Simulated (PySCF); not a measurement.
Species: ZrF4(bpy), C10H8F4N2Zr (singlet state).
Structure used (PBE0-D3(BJ)/def2-SVP), in Å, numbered top down from 1:
```
atom  x, y, z in Å
Zr1   -1.8129   -1.8586   -0.0071
F2    -1.4948   -1.5444    1.8931
F3    -1.5114   -1.5474   -1.9100
N4     0.5307   -1.3604   -0.0141
C5     1.4100   -2.3603   -0.0192
C6     2.7837   -2.1372   -0.0131
C7     3.2363   -0.8223   -0.0011
C8     2.3109    0.2165    0.0043
C9     0.9475   -0.0862   -0.0021
C10   -0.1144    0.9491    0.0025
C11    0.1546    2.3194    0.0151
C12   -0.9078    3.2177    0.0175
C13   -2.2106    2.7320    0.0071
C14   -2.3994    1.3530   -0.0045
N15   -1.3777    0.4993   -0.0067
H16    0.9829   -3.3677   -0.0280
H17    3.4748   -2.9811   -0.0174
H18    4.3059   -0.6018    0.0040
H19    2.6526    1.2508    0.0132
H20    1.1799    2.6875    0.0233
H21   -0.7145    4.2926    0.0276
H22   -3.0716    3.4015    0.0082
H23   -3.3956    0.9006   -0.0115
F24   -3.7050   -1.4473   -0.0016
F25   -1.3639   -3.7416   -0.0090
```

Theory: PBE0-D3(BJ)/def2-SVP geometry optimisation, gas phase, def2 core potentials past Kr in PySCF 2.14.0.

Masses are those of the commonest isotopes; rigid-rotor values at the optimised geometry. The values belong to one conformer.

(1) Give the principal moments of inertia and the rotational constants in MHz.

(2) What kind of rotor is it?

(3) What does the inertial defect say?

(4) Which types of transition are allowed, and where do some lines up to J = 4 fall?

(5) Estimate the classical rotational partition function at 10 K, 298.15 K and 500 K.

Results:

(1) Ia = 1107.37, Ib = 1200.99, Ic = 2033.56 u·Å²; 505379 MHz·u·Å²/I gives A = 456.4, B = 420.8, C = 248.5 MHz.

(2) An asymmetric top: κ = (2 × 420.8 − 456.4 − 248.5)/(456.4 − 248.5) = 0.66.

(3) Not planar: Δ = Ic − Ia − Ib = -274.80 u·Å². For a rigid frame Δ = −2 Σ m c², so Σ m c² = 137.40 u·Å² lies off the ab plane: 0.00 from hydrogen and 137.40 from heavier atoms. The atom farthest from that plane is 1.90 Å away.

(4) The dipole components are |μa| = 10.25 D, |μb| = 0.06 D, |μc| = 0.01 D. The squared components, which scale the intensities, stand as 1.00 : 0.00 : 0.00 (a : b : c). Some lines, for components of 0.1 D or more:

| type | branch | J(Ka,Kc) | MHz | lower level (cm⁻¹) |
| --- | --- | --- | --- | --- |
| a | Q | 4(3,1) ← 4(3,2) | 403 | 0.267 |
| a | Q | 3(2,1) ← 3(2,2) | 467 | 0.150 |
| a | Q | 2(1,1) ← 2(1,2) | 517 | 0.062 |
| a | R | 1(0,1) ← 0(0,0) | 669 | 0.000 |
| a | Q | 4(2,2) ← 4(2,3) | 897 | 0.235 |
| a | Q | 3(1,2) ← 3(1,3) | 929 | 0.118 |
| a | R | 2(1,2) ← 1(1,1) | 1166 | 0.024 |
| a | R | 3(1,3) ← 2(1,2) | 1678 | 0.062 |
| a | R | 3(0,3) ← 2(0,2) | 1683 | 0.062 |
| a | R | 3(1,2) ← 2(1,1) | 2090 | 0.080 |
| a | R | 4(0,4) ← 3(0,3) | 2178 | 0.118 |
| a | R | 3(2,1) ← 2(2,0) | 2333 | 0.088 |
| a | R | 4(2,3) ← 3(2,2) | 2547 | 0.150 |
| a | R | 4(1,3) ← 3(1,2) | 2568 | 0.149 |
| a | R | 4(3,2) ← 3(3,1) | 2833 | 0.173 |
| a | R | 4(2,2) ← 3(2,1) | 2977 | 0.166 |
| a | R | 4(3,1) ← 3(3,0) | 3131 | 0.176 |

(5) Point group C2v, symmetry number σ = 2; q = (√π/σ)·√((kT/h)³/(ABC)), k/h = 20836.6 MHz/K: 12200 at 10 K, 1990000 at 298.15 K, 4310000 at 500 K.

PBE0-D3(BJ)/def2-SVP frequencies: not computed here. No vibrational averaging or centrifugal distortion is included, and the geometry carries the error of its method. Quadrupole hyperfine structure (14N) is left out.

Run time: the PBE0-D3(BJ)/def2-SVP geometry optimisation behind this (25 atoms in its input) took 9.3 min of wall time on 2 threads of Intel Xeon 6975P-C, with a peak memory of 2.6 GiB. The host was shared with other jobs.
